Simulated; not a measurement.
The numbers below are computed, except where a source is named.
Rn IV, 83 electrons, occupied as [Hg] 6p3.

Code: a radial shooting solver on a logarithmic mesh with Libxc functionals. Model: Dirac Kohn-Sham, exchange-only PBE, spin-unpolarised, spherical densities, finite nucleus; open shells fill j = l - 1/2 first; Fermi nuclear charge, rms radius 5.6915 fm.

Energy parts (eV):
part                   energy
total              -642316.32
kinetic             761043.40
electron-nucleus  -1634109.25
Hartree             242125.72
exchange            -11376.19

Orbitals (lengths in bohr, moments of r in powers of bohr; <r^-3> diverges for s and p1/2; r(max) is where P^2 peaks):
| orbital | occ. | eigenvalue (eV) | <1/r> | <r^4> | r(max) | <r^-3> | small-component weight |
|---|---|---|---|---|---|---|---|
| 1s1/2 | 2 | -98386.27 | 109.2 | 2.787e-07 | 0.009126 | - | 1.09e-01 |
| 2s1/2 | 2 | -17923.97 | 27.24 | 0.00003909 | 0.05366 | - | 2.53e-02 |
| 2p1/2 | 2 | -17256.16 | 27.20 | 0.00002275 | 0.03889 | - | 2.55e-02 |
| 2p3/2 | 4 | -14505.58 | 21.08 | 0.00003891 | 0.04708 | 27710 | 2.21e-02 |
| 3s1/2 | 2 | -4416.975 | 9.967 | 0.001400 | 0.1511 | - | 8.60e-03 |
| 3p1/2 | 2 | -4111.756 | 9.882 | 0.001201 | 0.1403 | - | 8.56e-03 |
| 3p3/2 | 4 | -3489.674 | 8.273 | 0.001780 | 0.1568 | 6674 | 7.57e-03 |
| 3d3/2 | 4 | -2990.581 | 8.176 | 0.001149 | 0.1212 | 1179 | 7.46e-03 |
| 3d5/2 | 6 | -2860.312 | 7.830 | 0.001290 | 0.1257 | 940.6 | 7.20e-03 |
| 4s1/2 | 2 | -1074.678 | 4.253 | 0.02969 | 0.3380 | - | 3.03e-03 |
| 4p1/2 | 2 | -939.7408 | 4.145 | 0.03081 | 0.3347 | - | 2.93e-03 |
| 4p3/2 | 4 | -783.3558 | 3.590 | 0.04454 | 0.3674 | 1689 | 2.55e-03 |
| 4d3/2 | 4 | -564.1014 | 3.400 | 0.04928 | 0.3569 | 274.6 | 2.34e-03 |
| 4d5/2 | 6 | -534.9618 | 3.279 | 0.05481 | 0.3666 | 213.8 | 2.25e-03 |
| 4f5/2 | 6 | -248.7405 | 2.975 | 0.07011 | 0.3186 | 49.66 | 1.90e-03 |
| 4f7/2 | 8 | -241.6980 | 2.929 | 0.07407 | 0.3230 | 46.84 | 1.86e-03 |
| 5s1/2 | 2 | -229.6087 | 1.822 | 0.6236 | 0.7208 | - | 8.83e-04 |
| 5p1/2 | 2 | -180.6371 | 1.706 | 0.7949 | 0.7489 | - | 7.94e-04 |
| 5p3/2 | 4 | -147.8971 | 1.502 | 1.182 | 0.8227 | 350.4 | 6.70e-04 |
| 5d3/2 | 4 | -77.5124 | 1.253 | 2.527 | 0.9202 | 42.85 | 4.85e-04 |
| 5d5/2 | 6 | -73.0596 | 1.208 | 2.874 | 0.9470 | 32.75 | 4.58e-04 |
| 6s1/2 | 2 | -48.9849 | 0.7303 | 18.40 | 1.623 | - | 1.86e-04 |
| 6p1/2 | 2 | -36.4897 | 0.6351 | 31.75 | 1.811 | - | 1.43e-04 |
| 6p3/2 | 1 | -31.8074 | 0.5640 | 47.84 | 2.013 | 49.52 | 1.17e-04 |

The highest occupied level is 6p3/2 at -31.807 eV. The electron density at the nucleus is 3.76e+06 e/bohr^3. The density falls to 0.001 e/bohr^3 at r = 3.76 bohr. Summed over all electrons, <r^2> = 48.14 bohr^2, which gives a Langevin (diamagnetic) susceptibility term of -38.1 x 10^-6 cm^3/mol.

The run behind this took 0.24 s of wall time on one thread of Arm Neoverse N1. The host was shared with other jobs.
